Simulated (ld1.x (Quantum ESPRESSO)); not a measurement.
## Plane-wave convergence, TM potential for Ra (Z = 88)

```
Element                 : radium
Generator               : ld1.x (Quantum ESPRESSO) 7.5
Type                    : norm-conserving Troullier–Martins (Kleinman–Bylander form)
Functional              : PBEsol
Relativity              : scalar-relativistic
Frozen core             : [Xe] 4f14 5d10
Valence charge          : 10
Reference configuration : 6s2 6p6 6d0 7s2 7p0
Partial waves           : 6s (bound): rc 1.90 bohr; 6p (bound): rc 3.20 bohr; 6d (bound, empty): rc 2.95 bohr
Local potential         : the d channel
Core correction         : Bessel-smoothed model core inside 0.90 bohr
```

Occupied shells without a wave of their own: 7s. They enter only through the test configuration that unscreens the potential, and ld1.x also counts them in the model core charge.

The pseudo-atom Hamiltonian at the reference potential is diagonalised in spherical Bessel functions j_l(qr) that vanish at 20 bohr, with q² up to the cutoff. All-electron valence levels (Ry): 6s -2.5746, 7s -0.2430, 6p -1.2204, 7p -0.0727, 6d -0.0975.

Task: How do the lowest levels (Ry) of each channel move with the cutoff, and are there ghosts?

Result:

```json
{"cutoff (Ry)": "8", "s #1": "-2.3919", "s #2": "-0.2512", "s #3": "0.0018", "p #1": "-1.2194", "p #2": "-0.0741", "d #1": "-0.0973", "d #2": "0.0508", "f #1": "0.0859", "Σ f·Δε (mRy)": "382.8"}
{"cutoff (Ry)": "15", "s #1": "-2.5437", "s #2": "-0.2565", "s #3": "0.0012", "p #1": "-1.2203", "p #2": "-0.0742", "d #1": "-0.0975", "d #2": "0.0508", "f #1": "0.0859", "Σ f·Δε (mRy)": "63.6"}
{"cutoff (Ry)": "25", "s #1": "-2.5544", "s #2": "-0.2569", "s #3": "0.0011", "p #1": "-1.2204", "p #2": "-0.0742", "d #1": "-0.0975", "d #2": "0.0508", "f #1": "0.0859", "Σ f·Δε (mRy)": "41.3"}
{"cutoff (Ry)": "45", "s #1": "-2.5734", "s #2": "-0.2573", "s #3": "0.0011", "p #1": "-1.2204", "p #2": "-0.0742", "d #1": "-0.0975", "d #2": "0.0508", "f #1": "0.0859", "Σ f·Δε (mRy)": "2.3"}
{"cutoff (Ry)": "60", "s #1": "-2.5740", "s #2": "-0.2573", "s #3": "0.0011", "p #1": "-1.2204", "p #2": "-0.0742", "d #1": "-0.0975", "d #2": "0.0508", "f #1": "0.0859", "Σ f·Δε (mRy)": "1.2"}
{"cutoff (Ry)": "90", "s #1": "-2.5745", "s #2": "-0.2573", "s #3": "0.0011", "p #1": "-1.2204", "p #2": "-0.0742", "d #1": "-0.0975", "d #2": "0.0508", "f #1": "0.0859", "Σ f·Δε (mRy)": "0.1"}
{"cutoff (Ry)": "400", "s #1": "-2.5746", "s #2": "-0.2573", "s #3": "0.0011", "p #1": "-1.2204", "p #2": "-0.0742", "d #1": "-0.0975", "d #2": "0.0508", "f #1": "0.0859", "Σ f·Δε (mRy)": "0.0"}
```

Result: no extra level below or beside the all-electron valence levels (s, p, d, f tested); 10 mRy is reached at 35 Ry and 1 mRy at 70 Ry.

ld1.x takes every shell without a wave as core, so the model core holds the 7s electrons as well and exchange and correlation see them twice. This cancels in the reference configuration, but the file is broken for other ones, and its errors say nothing about a proper core correction. Its largest configuration-test error is -1443 meV.

Timing: the calculation behind this took 1.8 s of wall time on one thread (processor not recorded).
